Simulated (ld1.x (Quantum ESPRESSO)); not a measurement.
## Logarithmic derivatives: H (Z = 1), ultrasoft

```
Element                 : H (Z = 1)
Generator               : ld1.x (Quantum ESPRESSO) 7.5
Type                    : ultrasoft
Functional              : BLYP
Relativity              : scalar-relativistic
Frozen core             : none
Valence charge          : 1
Reference configuration : 1s1
Partial waves           : 1s (bound): rcut 1.30, rcutus 1.40 bohr; 1s channel at 4.25 Ry: rcut 1.30, rcutus 1.40 bohr; 2p channel at 0.15 Ry: rcut 1.10, rcutus 1.30 bohr; 2p channel at 0.55 Ry: rcut 1.10, rcutus 1.30 bohr
Local potential         : all-electron potential smoothed inside 1.00 bohr (lloc = -1)
Core correction         : none
Augmentation charge     : PSQ, inside the norm-conserving radii
```

The phase is arctan(r·u′/u) with u = r·R(r), unwrapped; energies in Ry, scanned from -2 to 5 Ry. A pole is an energy at which the radial function vanishes at the test radius. The pseudo phase is shifted by a multiple of π to meet the all-electron one at the reference energy, and phase errors are pseudo minus all-electron; the curves can meet again beyond the range given. Levels narrower than the energy grid can be missing from the lists of poles.

```
channel  radius (bohr)  reference energy (Ry)  poles, all-electron  poles, pseudo  unbroken range about the reference energy with phases within 0.05 rad  phase error 1 Ry above the reference energy (rad)
      s           1.56                  -0.48                 1.24           1.24                                                        the whole range                                             -0.000
      p           1.56                   0.15                 none           none                                                        the whole range                                             -0.000
```

Phases in the p channel:

```json
{"E (Ry)": "-2.00", "all-electron": "1.185", "pseudo": "1.184"}
{"E (Ry)": "-1.52", "all-electron": "1.151", "pseudo": "1.151"}
{"E (Ry)": "-1.04", "all-electron": "1.109", "pseudo": "1.109"}
{"E (Ry)": "-0.56", "all-electron": "1.053", "pseudo": "1.053"}
{"E (Ry)": "-0.08", "all-electron": "0.978", "pseudo": "0.978"}
{"E (Ry)": "0.40", "all-electron": "0.871", "pseudo": "0.871"}
{"E (Ry)": "0.88", "all-electron": "0.709", "pseudo": "0.709"}
{"E (Ry)": "1.36", "all-electron": "0.456", "pseudo": "0.456"}
{"E (Ry)": "1.84", "all-electron": "0.070", "pseudo": "0.070"}
{"E (Ry)": "2.32", "all-electron": "-0.394", "pseudo": "-0.395"}
{"E (Ry)": "2.80", "all-electron": "-0.783", "pseudo": "-0.783"}
{"E (Ry)": "3.28", "all-electron": "-1.040", "pseudo": "-1.041"}
{"E (Ry)": "3.76", "all-electron": "-1.205", "pseudo": "-1.205"}
{"E (Ry)": "4.24", "all-electron": "-1.315", "pseudo": "-1.316"}
{"E (Ry)": "4.72", "all-electron": "-1.394", "pseudo": "-1.395"}
```

The calculation behind this needed 0.4 s of wall time on one thread (processor not recorded).
